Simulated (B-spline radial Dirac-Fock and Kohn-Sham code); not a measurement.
**Electron momentum distribution of Bk³⁵⁺: Compton profiles**

System: Bk³⁵⁺ in the configuration [Kr] 4d10 4f14 5s2.

Model: the impulse approximation on configuration-average Dirac-Fock orbitals. Program: a radial atomic solver. pz is in atomic units of momentum; subshell profiles are per electron, for a selection of subshells; open shells are spread over both j values by their weights.

| pz | J total | J 4p1/2 | J 4d3/2 | J 4f5/2 | J 5s1/2 |
| --- | --- | --- | --- | --- | --- |
| 1.8 | 2.571 | 0.0645 | 0.0526 | 0.0409 | 0.0964 |
| 2 | 2.535 | 0.0642 | 0.0526 | 0.0409 | 0.0841 |
| 2.5 | 2.448 | 0.0631 | 0.0525 | 0.0409 | 0.0578 |
| 3 | 2.369 | 0.0614 | 0.0522 | 0.0409 | 0.0398 |
| 4 | 2.228 | 0.0555 | 0.0509 | 0.0407 | 0.0264 |
| 5 | 2.077 | 0.0470 | 0.0479 | 0.0401 | 0.0256 |
| 7 | 1.682 | 0.0270 | 0.0364 | 0.0366 | 0.0158 |
| 10 | 1.108 | 0.00841 | 0.0160 | 0.0257 | 0.00406 |
| 15 | 0.5750 | 0.00477 | 0.00294 | 0.00949 | 0.00261 |
| 20 | 0.3307 | 0.00324 | 0.00227 | 0.00290 | 0.000611 |
| 30 | 0.1356 | 0.000472 | 0.00124 | 0.000274 | 0.000335 |
| 40 | 0.06614 | 0.000272 | 0.000396 | 3.30e-05 | 0.000127 |
| 60 | 0.02204 | 0.000171 | 3.89e-05 | 1.03e-06 | 1.27e-05 |
| 100 | 0.005430 | 2.84e-05 | 1.07e-06 | < 1e-6 | 8.58e-06 |

Problem. What is the peak value J(0), and which subshell contributes most to it?

Solution. J(0) = 2.781. The 5s1/2 subshell gives the largest part, 13 %.

Mean momentum ⟨p⟩ by subshell (a.u.): 1s1/2 124, 2s1/2 43.9, 2p1/2 56.7, 2p3/2 44.0, 3s1/2 21.6, 3p1/2 25.6, 3p3/2 21.9, 3d3/2 26.3, 3d5/2 25.2, 4s1/2 11.7, 4p1/2 13.2, 4p3/2 11.7, 4d3/2 13.3, 4d5/2 12.8, 4f5/2 14.2, 4f7/2 14.0, 5s1/2 6.97.

Values without a named source are computed, but for edge energies of neutral atoms, which are taken from tables.
